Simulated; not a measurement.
All-electron atom: Am2+ in [Rn] 5f7. Calculated with a radial shooting solver on a logarithmic mesh with Libxc functionals: scalar-relativistic Kohn-Sham, SOGGA, spin-polarised, spherical densities, finite nucleus; open shells are filled with parallel spins first (spin-orbit coupling, left out, can overturn this in heavy ions); Fermi nuclear charge, rms radius 5.9048 fm.

Unscreened Slater integrals over Kohn-Sham orbitals (hartree). They are taken over the spin-up orbitals.

\begin{tabular}{lr}
integral & value \\ \hline
F0(5f,5f) & 0.70264 \\
F2(5f,5f) & 0.34324 \\
F4(5f,5f) & 0.22188 \\
F6(5f,5f) & 0.16206 \\
F0(5f,6p) & 0.58105 \\
F2(5f,6p) & 0.26272 \\
G2(5f,6p) & 0.18375 \\
G4(5f,6p) & 0.13355 \\
F0(5f,6s) & 0.66787 \\
G3(5f,6s) & 0.21694 \\
F0(5f,5d) & 0.83952 \\
F2(5f,5d) & 0.38856 \\
F4(5f,5d) & 0.24778 \\
G1(5f,5d) & 0.45563 \\
G3(5f,5d) & 0.28064 \\
G5(5f,5d) & 0.19994 \\
F0(6p,6p) & 0.52409 \\
F2(6p,6p) & 0.28645 \\
F0(6p,6s) & 0.57434 \\
G1(6p,6s) & 0.35468 \\
F0(6p,5d) & 0.64150 \\
F2(6p,5d) & 0.21021 \\
G1(6p,5d) & 0.060906 \\
G3(6p,5d) & 0.058146 \\
F0(6s,6s) & 0.65019 \\
F0(6s,5d) & 0.76645 \\
G2(6s,5d) & 0.13208 \\
F0(5d,5d) & 1.0876 \\
F2(5d,5d) & 0.57591 \\
F4(5d,5d) & 0.39247 \\
\end{tabular}

Derived for the open shells (J is the average intra-shell exchange parameter used in DFT+U). 5f: F4/F2 = 0.646, F6/F2 = 0.472, J = (286 F2 + 195 F4 + 250 F6)/6435 = 0.02827 hartree.

Timing: the calculation behind this took 0.35 s (wall time) on one thread (processor not recorded).
